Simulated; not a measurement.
The gradient vanishes at this geometry of [GaH3(SiH3)]−.

```xyz
8

Ga    -1.3093     0.0000     0.0682
Si     1.1797     0.0000    -0.0617
H      1.9209     0.0000     1.2519
H      1.8166    -1.1691    -0.7705
H      1.8166     1.1691    -0.7705
H     -1.8478     1.3301    -0.6728
H     -1.7286     0.0000     1.6279
H     -1.8478    -1.3301    -0.6728
```
Charge -1, spin multiplicity 1.

A frequency calculation with B3LYP (VWN5)/def2-TZVPD, restricted follows. What does it show?

First-order saddle, 116i cm⁻¹. Vibrational wavenumbers (cm⁻¹): 116i, 272, 343, 343, 520, 520, 703, 754, 754, 904, 964, 964 (the lowest ones). The lowest imaginary mode moves all six hydrogens, twisting SiH3 against GaH3 about the Ga–Si bond. Stepping along it and relaxing lowers the energy by 3.37 kJ/mol: the bonds are kept, in a shape that is tetrahedral (that point against this one: another conformation, H–Ga–Si–H torsions 60° against 0/120°), and the point group is then C3v (minimum).
